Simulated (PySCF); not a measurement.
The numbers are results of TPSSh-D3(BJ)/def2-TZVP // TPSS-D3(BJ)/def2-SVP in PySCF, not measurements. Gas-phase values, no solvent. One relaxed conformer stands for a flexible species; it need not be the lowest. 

Reference species: [Cd(OH)(Cl)] (neutral, multiplicity 1).

```json
{
  "HOMO": "-7.47 eV",
  "coordination_number": "2",
  "HOMO–LUMO gap": "5.14 eV",
  "charge on the central atom (Mulliken)": "0.83 e"
}
```

Changed species: [Cd(OH)(N(CH3)2)] (Y = N(CH3)2; the reference has Y = Cl).

Task: Give the shifts of the HOMO, coordination number, HOMO–LUMO gap and charge on the central atom (Mulliken).

Result: the HOMO rises by 2.36 eV, to -5.11 eV; the coordination number is nearly the same; the HOMO–LUMO gap falls by 1.43 eV, to 3.71 eV; the charge on the central atom (Mulliken) falls by 0.11 e, to 0.72 e.
